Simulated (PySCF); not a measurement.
**Trend along the alkali metals: MCl molecules**

PBE with triple-zeta basis sets in PySCF, for the lowest determinant that a PBE0 search found; no spin–orbit coupling. De refers to high-spin ground-configuration atoms. A positive dipole means M(−)Cl(+).

```
 M                   basis  state (unpaired electrons)  Re (Å)  ωe (cm⁻¹)  De (eV)  μ (D)
Na              def2-TZVPP      singlet (closed shell)   2.367        357     4.06  -8.38
 K              def2-TZVPP      singlet (closed shell)   2.689        272     4.23  -9.84
Rb            x2c-TZVPPall      singlet (closed shell)   2.776        233     4.30  -9.75
Cs              def2-TZVPP      singlet (closed shell)   2.912        213     4.41  -9.76
Fr  cc-pVTZ-X2C/cc-pVTZ-DK      singlet (closed shell)   2.967        200     4.27  -9.53
```

The shortest bond is that of NaCl (2.367 Å), the longest that of FrCl (2.967 Å).

The rows differ in basis set, which adds steps of its own.

Down a group the atoms grow and get heavier, so bonds lengthen and wavenumbers fall; this series shows no clear exception.

Spin–orbit coupling is left out, which matters for elements this heavy, above all for dissociation energies.
